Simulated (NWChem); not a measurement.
|  | SMILES | formula | geometry optimised at |
|---|---|---|---|
| A | [NH2][Ga]([OH])[F] | GaNH3OF | PBE0/def2-SVP |
| B | [F][Sc]([F])[Cl] | ScClF2 | PBE0/def2-SVP |
| C | [OH][InH2] | InH3O | PBE0/def2-SVP |
| D | C[Si](F)(F)Cl | CH3ClF2Si | PBE-D3(BJ)/def2-SVP |

### Question
Rank by dipole moment, lowest first, as NWChem gives it at B97-2/def2-SVP; def2 core potentials past Kr. Flexible species stand in one conformer each, which need not be the lowest.

### Answer
B (0.74 D), A (1.48 D), C (1.82 D), D (2.50 D)
